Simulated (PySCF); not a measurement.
ZrCpI3, C5H5I3Zr (singlet state).
Bonds: Zr1–C2, Zr1–C3, Zr1–C4, Zr1–C5, Zr1–C6, Zr1–I12, Zr1–I13, Zr1–I14, C2–C3, C2–C6, C3–C4, C4–C5, C5–C6. Hydrogens: H7 on C2; H8 on C3; H9 on C4; H10 on C5; H11 on C6.

Computed by this run: PySCF, PBE0-D3(BJ)/def2-SVP geometry optimisation, gas phase, def2 core potentials past Kr; density fitting, grid level 1; the optimiser is geomeTRIC in internal coordinates, started from a GFN2-xTB structure with every atom displaced at random (about 0.03 Å).

Step 0: E = -30846.3986 eV
```
atom  x, y, z in Å  |  force x, y, z in eV/Å
Zr1     0.0514   -0.0703   -1.2661   -0.759   1.095  -3.189
C2     -1.2147   -0.1088    0.8470    1.830   1.022   0.431
C3     -0.5127    1.1035    0.8387    4.516  -0.451   0.358
C4      1.0235    0.7836    0.8338   -7.172  -2.982  -0.159
C5      1.0221   -0.6587    0.8084    1.253   1.539   1.428
C6     -0.2904   -1.1612    0.8451   -0.117  -1.782   0.589
H7     -2.2455   -0.1836    0.9710   -2.068  -0.292  -0.154
H8     -0.8152    2.1247    0.9726   -0.707   0.449  -0.291
H9      1.7440    1.4906    1.0055    2.279   1.758  -0.012
H10     1.9438   -1.2117    0.9694    0.007  -0.412  -0.421
H11    -0.5604   -2.2337    0.9894    0.260   0.784  -0.462
I12     2.4857    0.0036   -2.5747   -0.393  -0.034   0.444
I13    -1.3261    2.1927   -2.6184    0.712  -1.070   0.901
I14    -1.3249   -2.1143   -2.5785    0.360   0.376   0.537
```

Step 1: E = -30847.3081 eV
```
atom  x, y, z in Å  |  force x, y, z in eV/Å
Zr1     0.0340   -0.0528   -1.3104   -0.043  -0.024  -0.495
C2     -1.1963   -0.0881    0.8523   -0.626  -0.030   0.304
C3     -0.4742    1.1153    0.8315    1.724  -0.211   0.377
C4      0.9233    0.7570    0.8108   -0.995   0.522   0.634
C5      1.0233   -0.6555    0.8190    0.386   0.327   0.718
C6     -0.2881   -1.1733    0.8408   -0.073  -0.258   0.436
H7     -2.2798   -0.1617    0.9569    0.007  -0.107  -0.298
H8     -0.7877    2.1530    0.9390   -0.401  -0.164  -0.250
H9      1.6967    1.5081    0.9569    0.342  -0.187  -0.405
H10     1.9551   -1.2102    0.9416   -0.092  -0.080  -0.324
H11    -0.5506   -2.2243    0.9421   -0.058  -0.041  -0.225
I12     2.4041    0.0212   -2.5491    0.559  -0.031  -0.074
I13    -1.2004    1.9953   -2.4399   -0.468   0.888  -0.312
I14    -1.2788   -2.0278   -2.5485   -0.262  -0.604  -0.085
```

Problem. Estimate the geometry and energy of step 2. (The exact step hangs on the optimiser's Hessian estimate; all steps are aligned on step 1, rigid shifts and turns removed.)

Solution. E = -30847.4614 eV, largest force 1.857 eV/Å
```
atom  x, y, z in Å  |  force x, y, z in eV/Å
Zr1     0.0298   -0.0504   -1.3213   -0.443   0.407  -0.818
C2     -1.1967   -0.0913    0.8691   -0.597  -0.270   0.017
C3     -0.4391    1.1005    0.8509   -0.896   0.521   0.187
C4      0.9039    0.7569    0.8270    1.666   0.628   0.527
C5      1.0256   -0.6486    0.8574    0.056  -0.317   0.111
C6     -0.2869   -1.1832    0.8662    0.043   0.342   0.210
H7     -2.2960   -0.1668    0.9301    0.471   0.025  -0.209
H8     -0.7817    2.1346    0.9238   -0.258  -0.197  -0.203
H9      1.7130    1.5056    0.9152   -0.219  -0.534  -0.314
H10     1.9575   -1.2091    0.9396   -0.047  -0.011  -0.213
H11    -0.5480   -2.2310    0.9305   -0.089  -0.263  -0.116
I12     2.4834    0.0172   -2.5327   -0.166  -0.036   0.230
I13    -1.2720    2.1376   -2.4717    0.299  -0.426   0.326
I14    -1.3124   -2.1158   -2.5409    0.178   0.131   0.266
```

The energy changes by -0.1533 eV. The first-order estimate −F·Δx gives -0.4688 eV and the mean of the old and new forces, exact on a quadratic surface, -0.1634 eV. The step makes an angle of 47° with the force vector and moves no atom by more than 0.162 Å.

The cost below is that of the whole optimisation. On Intel Xeon at 2.50 GHz, one thread, no GPU, shared host, this took 23 min and 1.3 GiB of memory at its peak.
